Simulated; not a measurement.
Reactions of CH$_{6}$BIn, SMILES `C[BH][InH2]`.

Computed with an electronic-structure code on PBE0-D4/def2-TZVP structures; ΔE is electronic, products minus reactants. CCSD(T)/CBS adds triple-zeta CCSD(T) − MP2 to the extrapolated MP2 energy (def2 sets, frozen cores). This one scheme is used for every species. Functionals use def2-TZVPP. Elements past krypton have def2 core potentials. For Ge, In, Se, Te outer-core shells are correlated without core-valence functions, which leaves a few kJ/mol of doubt a bond. Scalar relativity is left out up to krypton. Each species was taken in one conformer, which may not be the lowest. Close contacts that the SMILES don't draw, and that count in the energies: In···Se 2.97 Å in `C[Se][GeH2][BH][InH2]`.

```
                                                     reaction  CCSD(T)/CBS(def2) (eV)
              `C[BH][InH2]` + `CCF` → `C[CH](F)[InH2]` + `BC`                       ?
         `C[BH][InH2]` + `N=C(O)O` → `N=C(O)[O][InH2]` + `BC`                   -0.79
               `C[BH][InH2]` + H₂Te → `[InH2][BH][TeH]` + CH₄                   -1.08
`C[BH][InH2]` + `C[Se][GeH3]` → `C[Se][GeH2][BH][InH2]` + CH₄                   -0.53
         `C[BH][InH2]` + `O[SiH2]F` → `CBO[SiH2]F` + `[InH3]`                   -1.53
```

Question: Fill in the missing values. (Best estimate.)

Answer: the program gave: `C[BH][InH2]` + `CCF` → `C[CH](F)[InH2]` + `BC`: +0.35 eV.

Largest T1 diagnostic: 0.016, for `[InH2][BH][TeH]`.

Wall times of runs on species here (3 to 13 atoms): PBE0-D4/def2-TZVPP single point (14 runs), 0.25 to 10 s each on 2 to 4 threads, plus one NVIDIA H100 GPU for one of the runs; PBE0-D4/def2-TZVP vibrational analysis (13 runs), 1.5 s to 3.6 min each on 2 to 4 threads, plus one NVIDIA H100 GPU for 2 of the runs. They ran on various AMD EPYC and Arm Neoverse processors (where recorded). Some hosts and some GPUs were shared, and the program was a development build.
